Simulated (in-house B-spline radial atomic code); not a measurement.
Inner levels of copernicium as electrons are removed. A shift is the extra binding of the orbital against the neutral atom ([Rn] 5f14 6d10 7s2). The density at the nucleus is averaged over the nuclear charge. Computed with a radial B-spline atomic code at the basis-set limit: Dirac-Hartree-Fock, jj configuration that fills j = l - 1/2 first, finite nuclei.

For ions that NIST doesn't list, the configuration is carried over from the isoelectronic series.

A number in brackets counts the electrons of a j subshell.

```tsv
ion	configuration	shift of 4f5/2 (eV)	shift of 5d3/2 (eV)	shift of 4s1/2 (eV)	radius of 4f5/2 (bohr)	radius of 5d3/2 (bohr)	radius of 4s1/2 (bohr)	Σ<r²> (bohr²)	change of density at nucleus (bohr⁻³)
Cn	[Rn] 5f14 6d10 7s2	0	0	0	0.24976	0.57952	0.22925	77.989	-
Cn+	[Rn] 5f14 6d10 7s1	9.2573	9.2655	9.2259	0.24977	0.57948	0.22925	67.896	-1443.6
Cn2+	[Rn] 5f14 6d3/2(4) 6d5/2(5) 7s1	?	?	?	?	?	?	?	?
Cn3+	[Rn] 5f14 6d3/2(4) 6d5/2(3) 7s2	38.127	38.162	38.143	0.24976	0.57936	0.22925	57.388	1653.3
Cn4+	[Rn] 5f14 6d3/2(4) 6d5/2(2) 7s2	53.011	52.996	53.033	0.24975	0.57926	0.22924	52.684	2263.3
Cn5+	[Rn] 5f14 6d3/2(4) 6d5/2(1) 7s2	?	?	?	?	?	?	?	?
Cn6+	[Rn] 5f14 6d3/2(4) 6d5/2(1) 7s1	82.283	82.082	82.258	0.24974	0.57898	0.22924	43.423	465.4
Cn7+	[Rn] 5f14 6d3/2(4) 6d5/2(1)	?	?	?	?	?	?	?	?
Cn8+	[Rn] 5f14 6d3/2(4)	114.19	113.68	114.11	0.24972	0.5786	0.22924	35.728	-1964.8
Cn9+	[Rn] 5f14 6d3/2(3)	133.26	132.25	133.23	0.2497	0.57908	0.22924	33.119	-1519.2
Cn10+	[Rn] 5f14 6d3/2(2)	152.99	151.41	153.01	0.24968	0.57893	0.22923	30.689	-1032.2
Cn11+	[Rn] 5f14 6d3/2(1)	173.35	171.12	173.44	0.24966	0.57874	0.22923	28.414	-506.9
Cn12+	[Rn] 5f14	194.33	191.36	194.49	0.24963	0.57851	0.22922	26.274	58.1
Cn13+	[Rn] 5f5/2(6) 5f7/2(7)	227.13	221.7	227.26	0.24952	0.57613	0.2292	25.168	1325.9
Cn14+	[Rn] 5f5/2(6) 5f7/2(6)	260.88	252.73	260.98	0.2494	0.57368	0.22917	24.125	2649.6
Cn15+	[Rn] 5f5/2(6) 5f7/2(5)	295.55	284.42	295.64	0.24927	0.57117	0.22913	23.138	4026.8
Cn16+	[Rn] 5f5/2(6) 5f7/2(4)	331.12	316.75	331.2	0.24912	0.5686	0.2291	22.201	5458.9
```

Fill in the row of Cn2+.

shift of 4f5/2 (eV): 21.794; shift of 5d3/2 (eV): 21.825; shift of 4s1/2 (eV): 21.763; radius of 4f5/2 (bohr): 0.24976; radius of 5d3/2 (bohr): 0.57944; radius of 4s1/2 (bohr): 0.22925; Σ<r²> (bohr²): 61.277; change of density at nucleus (bohr⁻³): -1136.3.

Fill in the row of Cn5+.

shift of 4f5/2 (eV): 68.78; shift of 5d3/2 (eV): 68.677; shift of 4s1/2 (eV): 68.808; radius of 4f5/2 (bohr): 0.24975; radius of 5d3/2 (bohr): 0.57912; radius of 4s1/2 (bohr): 0.22924; Σ<r²> (bohr²): 48.541; change of density at nucleus (bohr⁻³): 2907.

Fill in the row of Cn7+.

shift of 4f5/2 (eV): 96.356; shift of 5d3/2 (eV): 96.035; shift of 4s1/2 (eV): 96.273; radius of 4f5/2 (bohr): 0.24974; radius of 5d3/2 (bohr): 0.57882; radius of 4s1/2 (bohr): 0.22925; Σ<r²> (bohr²): 38.718; change of density at nucleus (bohr⁻³): -2281.4.

Time and hardware: 17 timed runs behind this took 1.1 to 2.7 s of wall time each (median 1.8 s), on one thread (processor not recorded).
